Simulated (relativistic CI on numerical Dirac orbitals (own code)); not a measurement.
# Hyperfine structure of Pa⁶⁸⁺, mass number 231

Method of calculation: Dirac-Coulomb-Breit CI, separate exchange-only KLI orbitals for each configuration, model QED (radiative potential, 1s self-energy scaled to tabulated hydrogen-like ionisation energies), unscaled Slater integrals (own radial code, finite nucleus).

Configurations in the expansion (outside the closed core [Ne]): 3s²3p⁶3d⁵, 3s²3p⁵3d⁶, 3s²3p⁴3d⁷, 3s3p⁶3d⁶, 3p⁶3d⁷, 3s3p⁵3d⁷, 3s²3p⁶3d⁴4s, 3s²3p⁶3d⁴4p, 3s²3p⁴3d⁶4s, 3s²3p⁵3d⁵4s, 3s²3p⁶3d⁴4f, 3s²3p⁶3d³4s², 3s3p⁶3d⁵4s. Levels of other configurations are missing.

Nuclear spin I = 3/2, μ = 1.99 μN, Q = -1.72 b (tables of Stone and Pyykkö). The electronic factors are computed for point nuclear moments, without core polarisation or the Bohr-Weisskopf and QED corrections.

```csv
Level,E (Ry),A (GHz),B (GHz)
3s²3p⁶3d⁵ ²D3/2,17.1741,275.1,339
3s²3p⁶3d⁵ ⁴G11/2,27.1460,157.4,-2.04
3s²3p⁶3d⁵ ⁴D7/2,27.1931,106.7,3.63
3s²3p⁶3d⁵ ⁴G9/2,27.3660,136.8,14.7
```

Levels with J = 0, under 50 % of one LS term, or S terms without an open s electron are left out. Small factors come from cancelling terms and can be off by tens of per cent or more.

At this charge energies of transitions that change n are usually good to better than 1 %, and those within a shell (Δn = 0) to a few per cent.

(1) Give the hyperfine levels of 3s²3p⁶3d⁵ ²D3/2 relative to its centre of gravity.

Results:

(1) With K = F(F + 1) − I(I + 1) − J(J + 1), E = AK/2 + B[¾K(K + 1) − I(I + 1)J(J + 1)]/[2I(2I − 1)J(2J − 1)]: F = 0: -608.5, F = 1: -671.9, F = 2: -460.2, F = 3: 703.6 GHz.

LS names give the leading component of a level, which can be under half, so a name can repeat, a term be missing and a line seem to break the LS rules.

The calculation behind this took 1.8 s on one thread (processor not recorded).
